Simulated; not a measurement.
```yaml
crystal:
  periodic: [false, false, false]
  atoms:
    - {symbol: C, position_ang: [1.842725, 0.364828, -1.249413]}
    - {symbol: Te, position_ang: [0.855067, -1.532305, -0.830447]}
    - {symbol: Te, position_ang: [-1.699365, -0.642226, -0.684432]}
    - {symbol: C, position_ang: [-1.743467, -0.109110, 1.428280]}
    - {symbol: H, position_ang: [2.907702, 0.134751, -1.403656]}
    - {symbol: H, position_ang: [1.725650, 1.043873, -0.395903]}
    - {symbol: H, position_ang: [1.415299, 0.801027, -2.160620]}
    - {symbol: H, position_ang: [-2.764490, 0.242149, 1.640880]}
    - {symbol: H, position_ang: [-1.516479, -0.997195, 2.030942]}
    - {symbol: H, position_ang: [-1.022653, 0.694218, 1.624370]}
basis:
  gaussian: {orbitals: def2-mTZVP, fitting: {mean_field: def2-universal-jkfit}}
total_charge: -1
magnetization: {spin_polarized: true, initial_magnetization: 1}
hamiltonian: {xc: {name: B2PLYP}}
scf: {omitted_lower_state_checks: [starts]}
```

```sh
$ dft run in.yaml --threads 4 --pin off --events-out ev --progress --plain --max-ram 3916MiB
```

Shortened log:

```
Functional definition: B2PLYP
694 factors; integrals over basis functions are off by at most 5.0e-1 eV
mean field evaluation 1: about -16733.7448 eV, gradient 2.3e1 eV
mean field evaluation 2: about -16733.7430 eV, gradient 2.3e1 eV
mean field evaluation 4: about -16736.4118 eV, gradient 2.6e0 eV
mean field evaluation 8: about -16736.4842 eV, gradient 1.7e-1 eV
mean field evaluation 16: about -16736.4873 eV, gradient 8.7e-4 eV
mean field -16736.48730337 eV, -615.0545640002 hartree, gradient 3.4e-6 eV, S^2 0.757940; 0 other end points of the search recorded, 0 dependent functions left out
10 core orbitals not correlated: weight in the atoms' cores, before any rotation towards them, 1.000 or more for the frozen orbitals, at most 0.000 for the correlated occupied ones
reference -16736.48747618 eV, -615.0545703510 hartree; 24, 23 occupied and 94, 95 virtual orbitals, 694 factors
second order -20.61736677 eV of doubles, -0.00000000 eV of singles
Total energy: -16742.05416521 eV, -615.2591423995 hartree
Checks for a lower state left out: starts
```

It took 3 s on 4 threads of Arm Neoverse V2 on a shared host.

In the def2 sets Te takes a core potential; there is no spin–orbit coupling. Correlated methods freeze 10 core orbitals; core or outer-core shells of Te are correlated, in sets that lack core-valence functions. The highest occupied level of an anion often lies above zero with these methods, and sets without diffuse functions describe the outer electron poorly.
